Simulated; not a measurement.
Isolated molecules relaxed with PBE0-D4/def2-TZVP; ΔE leaves out vibrations. CBS: MP2 limit from def2 TZ/QZ plus the TZ coupled-cluster correction, frozen cores. Functionals use def2-TZVPP. Each species was taken in one conformer, which may not be the lowest.

Consider the redistribution: `CNB(F)[SiH2]Cl` + `CC#C[SiH3]` → `CC#C[SiH2]Cl` + `CNB(F)[SiH3]`.

`CNB(F)[SiH2]Cl`:

```xyz
12

C    -1.920    0.344    0.863
N    -0.689   -0.174    0.305
B     0.384    0.565   -0.164
F     0.339    1.909   -0.124
Si    2.020   -0.367   -0.908
Cl    1.675   -2.414   -0.790
H    -1.886    1.432    0.862
H    -2.785    0.026    0.276
H    -2.060    0.006    1.894
H    -0.623   -1.179    0.261
H     3.261   -0.092   -0.139
H     2.285   -0.054   -2.336
```

`CC#C[SiH3]`:

```xyz
10

C    -1.523    1.616    0.244
C    -0.536    0.570    0.084
C     0.289   -0.304   -0.049
Si    1.525   -1.618   -0.244
H    -2.326    1.293    0.912
H    -1.968    1.880   -0.719
H    -1.071    2.516    0.667
H     2.836   -1.028   -0.616
H     1.099   -2.560   -1.309
H     1.675   -2.364    1.031
```

`CC#C[SiH2]Cl`:

Cartesian coordinates in Å:
```
C -1.845 -1.113 -0.654
C -0.638 -0.427 -0.252
C 0.369 0.150 0.086
Si 1.876 1.007 0.589
Cl 1.400 2.718 1.623
H -2.049 -0.951 -1.715
H -2.703 -0.750 -0.082
H -1.754 -2.189 -0.484
H 2.680 0.150 1.487
H 2.665 1.404 -0.598
```

`CNB(F)[SiH3]`:

Z-matrix (Å, degrees):
```
C
N 1 1.443
H 1 1.094 2 111.5
H 1 1.089 2 109.6 3 119.5
H 1 1.094 2 111.4 3 -121.0
B 2 1.390 1 128.7 3 -119.3
H 2 1.011 1 114.5 3 60.6
Si 6 2.032 2 126.8 1 -0.0
F 6 1.349 2 116.6 1 180.0
H 8 1.490 6 109.9 2 -120.1
H 8 1.490 6 109.9 2 121.6
H 8 1.490 6 113.8 2 0.7
```

| species | PBE0 energy (Eh) |
| --- | --- |
| `CNB(F)[SiH2]Cl` | -970.59881 |
| `CC#C[SiH3]` | -407.14209 |
| `CC#C[SiH2]Cl` | -866.66653 |
| `CNB(F)[SiH3]` | -511.07189 |

Task: Work out ΔE.

Result: ΔE = (-866.66653) + (-511.07189) − (-970.59881) − (-407.14209) = 0.00248 Eh = +1.6 kcal/mol. CCSD(T)/CBS gives +1.8 kcal/mol.

Largest T1 diagnostic among the species: 0.013.

Wall-clock times of runs on species here (10 to 12 atoms): PBE0-D4/def2-TZVPP single point (4 runs), 2.7 to 3.3 s each on 2 to 4 threads, plus one NVIDIA H100 GPU for one of the runs; PBE0-D4/def2-TZVP relaxation (4 runs), 15 to 76 s each on 2 to 4 threads, plus one NVIDIA H100 GPU for one of the runs; CCSD(T)/def2-TZVPP single point (4 runs), 8 s to 2.9 min each on 2 to 4 threads, plus one NVIDIA H100 GPU for one of the runs; PBE0-D4/def2-TZVP vibrational analysis, 2.7 min on 2 threads. They ran on various AMD EPYC and Arm Neoverse processors. The hosts and some GPUs were shared with other jobs. The program was a development build.
